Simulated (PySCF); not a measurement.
Someone meant to run HF/6-31G, IEF-PCM(water) run with PySCF on HFMgO, singlet, geometry from GFN2-xTB (such geometries of metal compounds can be far from the true shape).

Here is a job for PySCF.
```python
from pyscf import gto, scf, solvent

mol = gto.Mole()
mol.atom = '''
    Mg   -0.04008855   -0.14652731   -0.49144867
    F     1.10128421    1.07540998   -0.12995143
    O    -1.05638264   -0.91052862    0.68392438
    H    -0.97943418   -0.63613309    1.59555189
'''
mol.basis = '6-31g'
mol.verbose = 4
mol.build()

mf = scf.RHF(mol)
mf = mf.PCM()
mf.with_solvent.method = 'IEFPCM-SMD'
mf.with_solvent.eps = 78.3553
mf.kernel()
```

Output, abridged:

```
[INPUT]  3 O     -1.056382640000  -0.910528620000   0.683924380000 AA   -1.996273872345  -1.720649720378   1.292429768113 Bohr   0.0
[INPUT]  4 H     -0.979434180000  -0.636133090000   1.595551890000 AA   -1.850862357238  -1.202117318873   3.015156089632 Bohr   0.0

nuclear repulsion = 83.9007799387426
number of shells = 19
number of NR pGTOs = 94
number of NR cGTOs = 33
basis = 6-31g
ecp = {}

******** <class 'pyscf.solvent._attach_solvent.PCMRHF'> ********
method = PCMRHF
initial guess = minao
damping factor = 0
level_shift factor = 0
DIIS = <class 'pyscf.scf.diis.CDIIS'>
diis_start_cycle = 1
diis_space = 8
diis_damp = 0
SCF conv_tol = 1e-09
SCF conv_tol_grad = None
SCF max_cycles = 50
direct_scf = True
direct_scf_tol = 1e-13
******** <class 'pyscf.solvent.pcm.PCM'> (In testing) ********

WARN: PCM is an experimental feature. It is still in testing.
Features and APIs may be changed in the future.

lebedev_order = 29 (302 grids per sphere)
eps = 78.3553
frozen = False
Set gradient conv threshold to 3.16228e-05
Initial guess from minao.
Traceback (most recent call last):
  File "input.py", line 18, in <module>
  File "<string>", line 2, in kernel
  File "site-packages/pyscf/scf/hf.py", line 2099, in scf
  File "site-packages/pyscf/scf/hf.py", line 132, in kernel
  File "site-packages/pyscf/solvent/_attach_solvent.py", line 88, in get_veff
  File "site-packages/pyscf/solvent/ddcosmo.py", line 764, in kernel
  File "site-packages/pyscf/solvent/pcm.py", line 470, in _get_vind
  File "site-packages/pyscf/solvent/pcm.py", line 445, in build
RuntimeError: Unknown implicit solvent model: IEFPCM-SMD
```

Q: Diagnose this run.

A: The model's name is misspelt. The program stops before any SCF cycle: `RuntimeError: Unknown implicit solvent model: IEFPCM-SMD`. Mend: 'IEF-PCM'.
```diff
 mf = mf.PCM()
-mf.with_solvent.method = 'IEFPCM-SMD'
+mf.with_solvent.method = 'IEF-PCM'
 mf.with_solvent.eps = 78.3553
```
The mended run converges to -374.55631 Eh.
